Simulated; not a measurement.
A geometry optimisation of CHBCu2 with BLYP-D3(BJ)/def2-SVP

The starting geometry of this gas-phase singlet was optimised with GFN2-xTB.

```xyz
5

C    -0.1647    1.7131    0.2519
B    -0.2853    0.3826    0.3380
Cu   -1.1488    3.2833   -0.1741
Cu    1.0899    3.1232    0.4852
H    -0.3873   -0.7607    0.4133
```

Q: Predict what becomes of its bonds when it is optimised with BLYP-D3(BJ)/def2-SVP.

A: A new bond forms, giving a structure given below by its coordinates. Distances that change by over a tenth: Cu3–Cu4 (2.34 → 2.62 Å). Contacts that close: B2–Cu4 (3.07 → 2.25 Å).

The energy falls by 0.30 eV over 36 steps:

```tsv
step	E − E(last) (eV)
1	0.304
5	0.142
9	0.142
13	0.142
17	0.139
20	0.134
24	0.123
28	0.098
32	0.008
36	0.000
```

Final geometry (Å):

```yaml
atoms:
  - { symbol: C, position_ang: [-0.6723, 1.8204, 0.0962] }
  - { symbol: B, position_ang: [-0.1695, 0.5564, 0.3559] }
  - { symbol: Cu, position_ang: [-1.1907, 3.5359, -0.2090] }
  - { symbol: Cu, position_ang: [1.0612, 2.4266, 0.5398] }
  - { symbol: H, position_ang: [0.0752, -0.5977, 0.5313] }
```

The end wasn't checked by frequencies. Run with an electronic-structure code, 55 s on 2 threads of Arm Neoverse V1, with other jobs on the host.
